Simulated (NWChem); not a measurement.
|  | SMILES | formula | geometry optimised at |
|---|---|---|---|
| A | C[Si](Cl)(Cl)Cl | CH3Cl3Si | PBE0/def2-SVP |
| B | FC(Br)Br | CHBr2F | PBE0/def2-SVP |
| C | C=NC | C2H5N | PBE0/def2-SVP |
| D | O=[Si]=O | SiO2 | PBE0/def2-SVP |

### Question
Rank by dipole moment, lowest first, as NWChem gives it at PBE/def2-TZVPD.

### Answer
D (0.00 D), B (1.06 D), C (1.38 D), A (1.98 D)
